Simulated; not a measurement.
Consider the redistribution: `ClB(Cl)Cl` + `C[SiH2][SiH](O)F` → `CB(Cl)Cl` + `O[SiH](F)[SiH2]Cl`.

Computed with an electronic-structure code on PBE0-D4/def2-TZVP structures; ΔE is electronic, products minus reactants. CBS: MP2 limit from def2 TZ/QZ plus the TZ coupled-cluster correction, frozen cores. This one scheme is used for every species. DFT in def2-TZVPP. HSE06 is defined as in plane-wave codes. One conformer a species, not always the lowest.

| level | ΔE (kJ/mol) |
| --- | --- |
| HSE06-D4 | -30.1 |
| r2SCAN | -31.2 |
| MP2/CBS(def2) | -32.6 |
| CCSD/CBS(def2) | -35.8 |

(1) What does CCSD(T)/CBS give? (Estimate.)

Largest T1 diagnostic among the species: 0.012.

Answers

(1) Computed: -33.4 kJ/mol. The listed levels differ from it by 3.3, 2.2, 0.8, -2.4 kJ/mol.

In def2-TZVPP, CCSD(T) changes the Hartree–Fock value by +14.6 kJ/mol (the triples alone add +2.4 kJ/mol) and MP2 changes it by +15.4 kJ/mol. From BLYP to BHLYP (50 % exact exchange), in def2-TZVPP and without D4, ΔE moves by −7.9 kJ/mol. Leaving LDA and LC-ωPBE aside and taking each functional with its dispersion term where it has one, the values, not all of them listed here, spread over 11.2 kJ/mol, from BHLYP-D4 to revPBE-D4.

CCSD(T)/CBS has its own doubt, a few kJ/mol and more with outer-core shells, so smaller differences from it don't rank the levels.

Wall times of runs on species here (4 to 12 atoms): revPBE-D4/def2-TZVPP single point (4 runs), 1.1 to 3.5 s each; BHLYP-D4/def2-TZVPP single point (4 runs), 1.7 to 6.5 s each; HSE06-D4/def2-TZVPP single point, 2.9 s; PBE0-D4/def2-TZVP vibrational analysis (4 runs), 16 s to 4.6 min each. They ran on 4 threads of Arm Neoverse N1 or Arm Neoverse V1 (where recorded). Some hosts were shared, and the program was a development build.
